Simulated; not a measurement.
An input meant for GaSi4 (charge 0, doublet).

```yaml
crystal:
  periodic: [false, false, false]
  atoms:
    - {symbol: Ga, position_ang: [-0.839300, -2.439124, 0.058306]}
    - {symbol: Si, position_ang: [-0.780056, 0.516295, 0.681736]}
    - {symbol: Si, position_ang: [1.077117, 1.618389, 1.471821]}
    - {symbol: Si, position_ang: [-0.661387, -0.392211, -1.536649]}
    - {symbol: Si, position_ang: [1.203626, 0.696651, -0.675204]}
basis:
  gaussian: {orbitals: def2-SVP}
magnetization: {spin_polarized: true, initial_magnetization: 1}
hamiltonian: {xc: {name: wB97M-V}, dispersion: rvv10}
scf: {lower_state_search: off}
```

```sh
$ dft run in.yaml --threads 4 --pin off --events-out ev --progress --plain --max-ram 4787MiB
```

It prints (some lines left out):

```
Error: invalid value for `hamiltonian.dispersion`: this functional's text states its nonlocal part
```

**Question.** Something in this input is off. What?

**Answer.** The functional holds a nonlocal dispersion part already, so the dispersion key must go. The program refused the input.

Timing: the run behind this (5 atoms in its input) lasted 0.05 s of wall time on 4 threads of Arm Neoverse V2. The host was shared with other jobs. The program was a development build.
